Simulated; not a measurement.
Reactions of `[CH3][AlH][CH2][GaH2]`.

Isolated molecules relaxed with PBE0-D4/def2-TZVP; ΔE leaves out vibrations. CCSD(T)/CBS adds triple-zeta CCSD(T) − MP2 to the extrapolated MP2 energy (def2 sets, frozen cores). This one scheme is used for every species, atoms too. For atomizations the MP2-based limit and the directly extrapolated one differ by several kJ/mol either way, and by 10 to 25 for some Ge, Se and Sn compounds, so smaller differences from it don't rank the levels. DFT in def2-TZVPP. No spin–orbit coupling; open shells (•) take unrestricted orbitals. Spin–orbit coupling would lower the free atoms: a little for Al, C; clearly for Ga. Bonds to Ga are less sure, by a few kJ/mol each and by 10 to 20 or more in all where they break to atoms, as the def2 sets lack core-valence functions. Scalar relativity is left out up to krypton. Each species was taken in one conformer, which may not be the lowest. Close contacts that the SMILES don't draw, and that count in the energies: Ga···Cl 2.78 Å in `Cl[SiH2][CH2][GaH2]`; S···Al 2.50 Å in `[CH3][AlH][CH2]S`.

```tsv
reaction	ωB97M-V (kcal/mol)	ωB97X-V (kcal/mol)	MP2/CBS(def2) (kcal/mol)
`[CH3][AlH][CH2][GaH2]` + `[NH2][AlH2]` → `[CH3][AlH][NH][AlH2]` + `[CH3][GaH2]`	-18.4	-18.5	-18.0
`[CH3][AlH][CH2][GaH2]` + `COC` → `[CH3][GaH2]` + `CO[CH2][AlH][CH3]`	10.5	10.6	12.6
`[CH3][AlH][CH2][GaH2]` → Al• + 2 C• + Ga• + 8 H•	913.2	915.9	917.2
`[CH3][AlH][CH2][GaH2]` + `PP` → `P[PH][GaH2]` + `[CH3][AlH][CH3]`	-8.2	-8.2	-9.6
`[CH3][AlH][CH2][GaH2]` + NH₃ → `[NH2][GaH2]` + `[CH3][AlH][CH3]`	-9.6	-10.2	-8.8
`[CH3][AlH][CH2][GaH2]` + `C#CO` → `C#CO[CH2][AlH][CH3]` + `[GaH3]`	18.0	17.1	23.0
`[CH3][AlH][CH2][GaH2]` + `C=N` → `C=[N][GaH2]` + `[CH3][AlH][CH3]`	-3.6	-4.0	-2.9
`[CH3][AlH][CH2][GaH2]` + `CCC(C)C(C)C` → `CCC(CC)C(C)C` + `[AlH2][CH2][GaH2]`	11.8	11.0	11.7
`[CH3][AlH][CH2][GaH2]` + `[SiH3]CO[SiH2]Cl` → `[CH3][AlH][O]C[SiH3]` + `Cl[SiH2][CH2][GaH2]`	-10.7	-10.3	-10.1
`[CH3][AlH][CH2][GaH2]` + CH₃SH → `[CH3][AlH][CH2]S` + `[CH3][GaH2]`	0.4	0.9	1.4
```

Give the CCSD(T)/CBS values in the same order. (Best estimate.)

Computed: -17.9, 12.0, 915.1, -8.7, -8.9, 21.3, -2.7, 11.5, -9.8, 1.6 kcal/mol.

Largest T1 diagnostic: 0.018, for Al•.

Wall-clock times of runs on species here (4 to 26 atoms): PBE0-D4/def2-TZVPP single point (24 runs), 0.35 to 12 s each on 2 to 6 threads, plus one NVIDIA H100 GPU for 2 of the runs; wB97X-V/def2-TZVPP single point (24 runs), 0.9 to 14 s each on 2 to 6 threads, plus one NVIDIA H100 GPU for 2 of the runs; PBE0-D4/def2-TZVP relaxation (24 runs), 2.3 s to 3.7 min each on 2 to 6 threads, plus one NVIDIA H100 GPU for 3 of the runs; PBE0-D4/def2-TZVP vibrational analysis (18 runs), 7.5 s to 3.9 min each on 2 to 4 threads, plus one NVIDIA H100 GPU for one of the runs. They ran on various AMD EPYC, Arm Neoverse and Intel Xeon processors (where recorded). Some hosts and some GPUs were shared with other jobs. The program was a development build.
